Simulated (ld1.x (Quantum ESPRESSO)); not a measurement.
Ac: ultrasoft pseudisation with PBE, fully relativistic reference atom.

- Element: Ac (Z = 89)
- Generator: ld1.x (Quantum ESPRESSO) 7.5
- Type: ultrasoft
- Functional: PBE
- Relativity: fully relativistic
- Frozen core: [Xe] 4f14 5d10
- Valence charge: 11
- Reference configuration: 6s2 6p6 6d1 7s2 7p0
- Partial waves: 6s (bound): rcut 2.25, rcutus 2.75 bohr; 7s (bound): rcut 2.25, rcutus 2.75 bohr; 6p (bound): rcut 2.95, rcutus 3.60 bohr; 7p (bound, empty): rcut 2.95, rcutus 3.60 bohr; 6d (bound): rcut 3.75, rcutus 4.40 bohr; 6d channel at 2.75 Ry: rcut 3.75, rcutus 4.40 bohr; 5f channel at -0.15 Ry: rcut 4.10, rcutus 5.20 bohr
- Local potential: all-electron potential smoothed inside 4.75 bohr (lloc = -1)
- Core correction: none
- Augmentation charge: built from norm-conserving waves at rcut, not smoothed further

Open shells are filled in proportion to 2j + 1 (rel_dist='average').

All-electron outer shells of the reference configuration (PBE, scalar-relativistic, ld1.x):

```tsv
shell	level (eV)	outermost node (bohr)	outermost maximum (bohr)
5p	-175.13	0.43	0.75
5d	-80.13	0.45	0.86
6s	-40.59	0.84	1.45
6p	-20.12	0.95	1.75
7s	-3.94	1.90	3.76
6d	-2.25	1.17	2.65
7p	-1.18	2.40	5.20
```

**Question.** Does the generator finish with these settings?

**Answer.** No. ld1.x (Quantum ESPRESSO) 7.5 stopped with "chargeps: negative rho": the pseudo-density turned negative during the self-consistent test, most likely because a state had been found with a wrong node count and its wave set to zero before. Before that it printed "Warning: n=1, l=0 expected 0 nodes, found 1".

The run behind this lasted 1.2 s of wall time on one thread (processor not recorded).
